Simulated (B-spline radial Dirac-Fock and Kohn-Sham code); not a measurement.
**Md³⁺: scattering cross sections and density moments**

System: mendelevium as Md³⁺, [Rn] 5f11 7s1 (not the ground configuration).

The computed values come from a radial atomic solver: configuration-average Dirac-Fock orbitals.

* Sum of ⟨r⟩: 49.67 bohr
* Sum of ⟨r²⟩: 53.58 bohr²
* Sum of ⟨1/r⟩: 937.38 per bohr
* Langevin diamagnetic susceptibility: -42.4 × 10⁻⁶ cm³/mol
* Lamb shielding (α²/3)Σ⟨1/r⟩: 16640 ppm

Coherent scattering is the Thomson cross section weighted by f₀², without anomalous dispersion; incoherent scattering is Klein-Nishina weighted by S. The Lamb formula is the non-relativistic shielding expression. Electron correlation is left out.

```
hν (keV)  coherent (b)  incoherent (b)  incoherent per electron (b)
       1          6230          0.9073                      0.00926
       2          5827           2.841                       0.0290
       5          4312           8.729                       0.0891
  8.0478          3171           13.64                        0.139
      10          2665           16.30                        0.166
      50         386.1           36.73                        0.375
     100         128.2           39.27                        0.401
     500         7.378           27.40                        0.280
```

Incoherent scattering overtakes coherent scattering between 100 and 500 keV.
